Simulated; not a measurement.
`C=[N][Al]([SiH3])[SiH3]` + `OBOCF` → `FCOBO[SiH3]` + `C=[N][AlH][SiH3]`  (cleavage of the Si–Al bond)

Computed with an electronic-structure code on PBE0-D4/def2-TZVP structures; ΔE is electronic, products minus reactants. CCSD(T)/CBS is the MP2 limit (def2-TZVPP, def2-QZVPP) plus CCSD(T) − MP2 in def2-TZVPP, frozen cores. DFT in def2-TZVPP. B3LYP here is the variant with VWN-RPA as its local correlation; programs differ in this. HSE06 is defined as in plane-wave codes. Each species was taken in one conformer, which may not be the lowest.

```json
{"level": "LDA (SPW92)", "ΔE (kJ/mol)": "-48.3", "difference from CCSD(T)/CBS": "25.8"}
{"level": "PBE-D4", "ΔE (kJ/mol)": "-45.6", "difference from CCSD(T)/CBS": "28.5"}
{"level": "BLYP-D4", "ΔE (kJ/mol)": "-68.7", "difference from CCSD(T)/CBS": "5.4"}
{"level": "r2SCAN-D4", "ΔE (kJ/mol)": "-65.9", "difference from CCSD(T)/CBS": "8.2"}
{"level": "B97M-V", "ΔE (kJ/mol)": "-78.7", "difference from CCSD(T)/CBS": "-4.6"}
{"level": "PBE0-D4", "ΔE (kJ/mol)": "-54.0", "difference from CCSD(T)/CBS": "20.1"}
{"level": "r2SCANh-D4", "ΔE (kJ/mol)": "-67.3", "difference from CCSD(T)/CBS": "6.8"}
{"level": "r2SCAN0-D4", "ΔE (kJ/mol)": "-69.3", "difference from CCSD(T)/CBS": "4.8"}
{"level": "HSE06-D4", "ΔE (kJ/mol)": "-53.5", "difference from CCSD(T)/CBS": "20.6"}
{"level": "BHLYP-D4", "ΔE (kJ/mol)": "-84.2", "difference from CCSD(T)/CBS": "-10.1"}
{"level": "CAM-B3LYP-D4", "ΔE (kJ/mol)": "-81.1", "difference from CCSD(T)/CBS": "-7.0"}
{"level": "ωB97M-V", "ΔE (kJ/mol)": "-78.0", "difference from CCSD(T)/CBS": "-3.9"}
{"level": "B2PLYP", "ΔE (kJ/mol)": "-77.5", "difference from CCSD(T)/CBS": "-3.4"}
{"level": "PBE-QIDH", "ΔE (kJ/mol)": "-67.9", "difference from CCSD(T)/CBS": "6.2"}
{"level": "PBE", "ΔE (kJ/mol)": "-45.3", "difference from CCSD(T)/CBS": "28.8"}
{"level": "revPBE", "ΔE (kJ/mol)": "-43.8", "difference from CCSD(T)/CBS": "30.3"}
{"level": "BLYP", "ΔE (kJ/mol)": "-67.0", "difference from CCSD(T)/CBS": "7.1"}
{"level": "r2SCAN", "ΔE (kJ/mol)": "-66.0", "difference from CCSD(T)/CBS": "8.1"}
{"level": "B3LYP", "ΔE (kJ/mol)": "-73.2", "difference from CCSD(T)/CBS": "0.9"}
{"level": "r2SCANh", "ΔE (kJ/mol)": "-67.4", "difference from CCSD(T)/CBS": "6.7"}
{"level": "r2SCAN0", "ΔE (kJ/mol)": "-69.5", "difference from CCSD(T)/CBS": "4.6"}
{"level": "HSE06", "ΔE (kJ/mol)": "-53.6", "difference from CCSD(T)/CBS": "20.5"}
{"level": "BHLYP", "ΔE (kJ/mol)": "-85.4", "difference from CCSD(T)/CBS": "-11.3"}
{"level": "CAM-B3LYP", "ΔE (kJ/mol)": "-81.4", "difference from CCSD(T)/CBS": "-7.3"}
{"level": "LC-ωPBE", "ΔE (kJ/mol)": "-65.7", "difference from CCSD(T)/CBS": "8.4"}
{"level": "RPA@PBE/def2-TZVPP", "ΔE (kJ/mol)": "-74.5", "difference from CCSD(T)/CBS": "-0.4"}
{"level": "HF/def2-SVP", "ΔE (kJ/mol)": "-86.0", "difference from CCSD(T)/CBS": "-11.9"}
{"level": "MP2/def2-SVP", "ΔE (kJ/mol)": "-69.3", "difference from CCSD(T)/CBS": "4.8"}
{"level": "CCSD/def2-SVP", "ΔE (kJ/mol)": "-64.9", "difference from CCSD(T)/CBS": "9.2"}
{"level": "CCSD(T)/def2-SVP", "ΔE (kJ/mol)": "-62.1", "difference from CCSD(T)/CBS": "12.0"}
{"level": "HF/def2-TZVPP", "ΔE (kJ/mol)": "-100.7", "difference from CCSD(T)/CBS": "-26.6"}
{"level": "MP2/def2-TZVPP", "ΔE (kJ/mol)": "-80.2", "difference from CCSD(T)/CBS": "-6.1"}
{"level": "SCS-MP2/def2-TZVPP", "ΔE (kJ/mol)": "-85.3", "difference from CCSD(T)/CBS": "-11.2"}
{"level": "CCSD/def2-TZVPP", "ΔE (kJ/mol)": "-76.2", "difference from CCSD(T)/CBS": "-2.1"}
{"level": "CCSD(T)/def2-TZVPP", "ΔE (kJ/mol)": "-72.2", "difference from CCSD(T)/CBS": "1.9"}
{"level": "HF/def2-QZVPP", "ΔE (kJ/mol)": "-103.2", "difference from CCSD(T)/CBS": "-29.1"}
{"level": "MP2/def2-QZVPP", "ΔE (kJ/mol)": "-82.2", "difference from CCSD(T)/CBS": "-8.1"}
{"level": "SCS-MP2/def2-QZVPP", "ΔE (kJ/mol)": "-87.1", "difference from CCSD(T)/CBS": "-13.0"}
{"level": "HF/CBS(def2)", "ΔE (kJ/mol)": "-103.6", "difference from CCSD(T)/CBS": "-29.5"}
{"level": "MP2/CBS(def2)", "ΔE (kJ/mol)": "-82.2", "difference from CCSD(T)/CBS": "-8.1"}
{"level": "CCSD(T)/CBS", "ΔE (kJ/mol)": "-74.1", "difference from CCSD(T)/CBS": "0"}
```

Largest T1 diagnostic among the species: 0.016.

From BLYP to BHLYP (50 % exact exchange), in def2-TZVPP and without D4, ΔE moves by −18.5 kJ/mol. At CCSD(T), def2-SVP lies +12.0 kJ/mol from the extrapolated value and def2-TZVPP +1.9 kJ/mol. In def2-TZVPP, CCSD(T) changes the Hartree–Fock value by +28.5 kJ/mol (the triples alone add +4.0 kJ/mol) and MP2 changes it by +20.5 kJ/mol.

CCSD(T)/CBS has its own doubt, a few kJ/mol and more with outer-core shells, so smaller differences from it don't rank the levels.

Wall times of runs on species here (9 to 13 atoms): BLYP-D4/def2-TZVPP single point (4 runs), 1.7 to 3.2 s each; BHLYP-D4/def2-TZVPP single point (4 runs), 2.2 to 5.5 s each; CCSD(T)/def2-SVP single point (4 runs), 3.3 to 8 s each; B3LYP-D4/def2-TZVPP single point (4 runs), 3.3 to 6.5 s each; MP2/def2-QZVPP single point (4 runs), 19 to 29 s each; CCSD(T)/def2-TZVPP single point (4 runs), 43 s to 5.8 min each. They ran on 2 to 4 threads of various Arm Neoverse and Intel Xeon processors (where recorded). Some hosts were shared, and the program was a development build.
